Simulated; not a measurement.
**Cost against result**

Saddle point of CH7FGaN, singlet (CH₆GaN ([CH3][GaH][NH2]) + HF → CH₅FGaN ([CH3][Ga]([NH2])[F]) + H₂; bonds formed: Ga1–F6, H2–H5; bonds broken: Ga1–H2, H5–F6), PBE0-D4/def2-TZVP structure:

Ga1  (0.006, 0.011, 0.229)
H2  (1.010, 0.976, 1.343)
C3  (0.151, 0.534, -1.638)
N4  (-1.432, -0.576, 1.173)
H5  (1.544, 0.105, 1.268)
F6  (1.693, -0.979, 0.838)
H7  (1.201, 0.574, -1.930)
H8  (-0.294, 1.518, -1.796)
H9  (-0.365, -0.182, -2.282)
H10  (-1.311, -0.963, 2.095)
H11  (-2.204, -1.018, 0.700)
(Å)

Barriers are electronic and count from the start structure reached by relaxing down the imaginary mode.

Program: an electronic-structure code. Basis: as named in each row. Cores are frozen in the correlated methods. Filled d shells of the heavier atoms are correlated. The def2 sets are not built for correlating such inner shells, so the correlated values are less sure here. B3LYP uses VWN-RPA correlation. Extrapolation: Hartree–Fock as exp(−7.88 √X), correlation as X^−2.97.

Times are rough, for one single point on 8 threads of a shared host (Intel Xeon 6975P-C).

The estimate by CCSD(T) at an estimated basis limit (MP2 extrapolated from triple and quadruple zeta, plus CCSD(T) − MP2 in triple zeta) is 0.568 eV.

| method | basis | time (s) | barrier (eV) | method less estimate |
| --- | --- | --- | --- | --- |
| HF | STO-3G | under 1 | 1.354 | 0.786 |
| SPW92 | def2-SVP | under 1 | -0.089 | -0.657 |
| PBE-D4 | STO-3G | under 1 | 0.006 | -0.563 |
| PBE-D4 | def2-SVP | under 1 | 0.130 | -0.438 |
| B3LYP-D4 | 6-31G | under 1 | 0.109 | -0.459 |
| PBE0-D4 | def2-SVP | under 1 | 0.288 | -0.280 |
| SPW92 | def2-TZVPP | under 1 | 0.161 | -0.407 |
| PBE-D4 | def2-TZVPP | under 1 | 0.365 | -0.203 |
| BLYP-D4 | def2-TZVPP | under 1 | 0.446 | -0.122 |
| B3LYP-D4 | def2-TZVPP | under 1 | 0.512 | -0.056 |
| BHLYP-D4 | def2-TZVPP | under 1 | 0.610 | 0.042 |
| PBE0-D4 | def2-TZVPP | under 1 | 0.467 | -0.102 |
| CAM-B3LYP-D4 | def2-TZVPP | under 1 | 0.493 | -0.075 |
| r2SCAN-D4 | def2-TZVPP | 1 | 0.338 | -0.231 |
| r2SCAN0-D4 | def2-TZVPP | 1 | 0.439 | -0.129 |
| wB97M-V | def2-SVP | 1 | 0.287 | -0.281 |
| B2PLYP | def2-TZVPP | 1 | 0.525 | -0.043 |
| PBE-QIDH | def2-TZVPP | 2 | 0.511 | -0.058 |
| RPA on PBE | def2-TZVPP | 2 | 0.521 | -0.047 |
| B97M-V | def2-TZVPP | 2 | 0.490 | -0.078 |
| wB97X-V | def2-TZVPP | 2 | 0.489 | -0.079 |
| CCSD(T) | def2-SVP | 2 | 0.484 | -0.084 |
| wB97M-V | def2-TZVPP | 2 | 0.496 | -0.073 |
| MP2 | def2-QZVPP | 7 | 0.517 | -0.051 |
| CCSD(T) | def2-TZVPP | 21 | 0.541 | -0.027 |

All methods are single points on the PBE0-D4 structures; a negative value means that the method puts the saddle structure below the start.

T1 diagnostic: at most 0.013.

Labels in which every atom is bracketed show which atoms are joined, not bond orders.
